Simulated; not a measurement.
Reactions of `CBC=S`.

Calculated with an electronic-structure code (gas phase, PBE0-D4/def2-TZVP geometries, no zero-point term in ΔE). CCSD(T)/CBS adds triple-zeta CCSD(T) − MP2 to the extrapolated MP2 energy (def2 sets, frozen cores). This one scheme is used for every species, atoms too. DFT in def2-TZVPP. Open shells (•) are unrestricted, without spin–orbit coupling. Spin–orbit coupling would lower the free atoms: a little for B, C, S. def2 core potentials past Kr. Bonds to Se, Te are less sure, by a few kJ/mol each and by 10 to 20 or more in all where they break to atoms, as the def2 sets lack core-valence functions. Scalar relativity is left out up to krypton. Each species was taken in one conformer, which may not be the lowest. Close contacts that the SMILES don't draw, and that count in the energies: S···B 2.17 Å in `BC=S`; Se···B 2.35 Å in `CBC[SeH]`; S···B 2.18 Å in `[SiH3][SiH2]BC=S`.

```tsv
reaction	B2PLYP (eV)
`CBC=S` + `[SiH3]N[SiH3]` → `CBN([SiH3])[SiH3]` + `C=S`	-0.94
`CBC=S` + `B[TeH]` → `B[Te]C` + `BC=S`	0.36
`CBC=S` + H₂ → `BC=S` + CH₄	-0.29
`CBC=S` + `C[SeH]` → `CBC[SeH]` + `C=S`	-0.02
`CBC=S` → `BSC=C`	-0.51
`CBC=S` + `[SiH3][SiH3]` → `[SiH3][SiH2]BC=S` + CH₄	-0.02
`CBC=S` → `BC=S` + `[CH2]` (triplet)	4.88
`CBC=S` → B• + 2 C• + 5 H• + S•	34.74
`CBC=S` + CH₃NH₂ → `CBNC` + `C=S`	-1.34
`CBC=S` + H₂S → `S=CBS` + CH₄	-0.95
```

Question: Give the CCSD(T)/CBS values in the same order. (Best estimate.)

Answer: the program gave: -0.99, 0.31, -0.25, -0.10, -0.51, -0.07, 4.97, 34.88, -1.33, -0.96 eV.

Largest T1 diagnostic: 0.021, for `BC=S`.

Wall times of runs on species here (2 to 15 atoms): PBE0-D4/def2-TZVPP single point (19 runs), 0.05 to 9.5 s each on 2 to 4 threads, plus one NVIDIA H100 GPU for one of the runs; PBE0-D4/def2-TZVP vibrational analysis (17 runs), 0.15 s to 3.5 min each on 2 to 4 threads, plus one NVIDIA H100 GPU for one of the runs. They ran on various AMD EPYC, Arm Neoverse and Intel Xeon processors (where recorded). Some hosts and some GPUs were shared, and the program was a development build.
